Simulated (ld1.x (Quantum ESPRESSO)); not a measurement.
## PBEsol ultrasoft dataset for Zr (Z = 40), scalar-relativistic all-electron reference.

ld1.x (Quantum ESPRESSO) 7.5 input, shortened:

```
&input
   title='Zr', zed=40., rel=1, dft='PBESOL', iswitch=3,
   config='[Kr] 4d2 5s2 5p0'
 /
 &inputp
   pseudotype=3, tm=.true., lloc=-1, rcloc=2.15,
   nlcc=.true., rcore=1.10,
   which_augfun='PSQ', rmatch_augfun_nc=.true.
 /
6
4S  1  0   2.00   0.00  1.55  2.05  0.0
5S  2  0   2.00   0.00  1.55  2.05  0.0
4P  2  1   6.00   0.00  1.80  2.00  0.0
5P  3  1   0.00   0.00  1.80  2.00  0.0
4D  3  2   2.00   0.00  2.55  2.80  0.0
4D  3  2   0.00   1.70  2.55  2.80  0.0
 &test
   configts(1)='4s2 4p6 4d2 5s2 5p0'
 /
```

Results:

```json
{"Cutoffs needed": "21 Ry and 35 Ry (the cutoffs (Ry, on a coarse ladder) from which the occupation-weighted sum of valence levels, in a spherical-Bessel basis at the reference potential, stays within 10 and 1 mRy of its value at 400 Ry)", "Ghost test": "no extra level below or beside the all-electron valence levels (s, p, d, f tested) (spherical-Bessel basis up to 400 Ry, 20 bohr box)", "Largest excitation error": "-94 meV (all-electron minus pseudo) for 4s2 4p6 4d3 5s0 5p0, out of 7 test configurations", "Lowest eigenvalue of the overlap operator": "0.03 (s channel)", "Density cutoff estimated by the generator": "149 Ry"}
```

Generation and tests took about 4.8 s on one core of a shared server CPU.
